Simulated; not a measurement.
The gradient vanishes at this geometry of MoH4 (point group Cs).

```xyz
5

Mo     0.1687    -0.1657     0.6308
H      1.5611     0.3478    -0.1724
H     -0.1230     1.2701    -0.1422
H     -1.2668     0.1096    -0.1478
H     -0.3399    -1.5618    -0.1685
```
Charge 0, spin multiplicity 3.

Task: Minimum or saddle, according to B3LYP (VWN5)/def2-TZVP with def2 ECPs, unrestricted?

Result: First-order saddle, 103i cm⁻¹. Harmonic wavenumbers (cm⁻¹): 103i, 402, 791, 832, 896, 1880 (the lowest ones). The lowest imaginary mode moves mainly H3, H4, H5, H2. Stepping along it and relaxing lowers the energy by 13.2 kcal/mol: the bonds are kept, in a shape that is tetrahedral (that point against this one: sorted bond angles differing by up to 50°), and the point group is then Td (minimum). At this point <S²> = 2.02. Spin–orbit coupling is left out, which matters for heavy atoms.
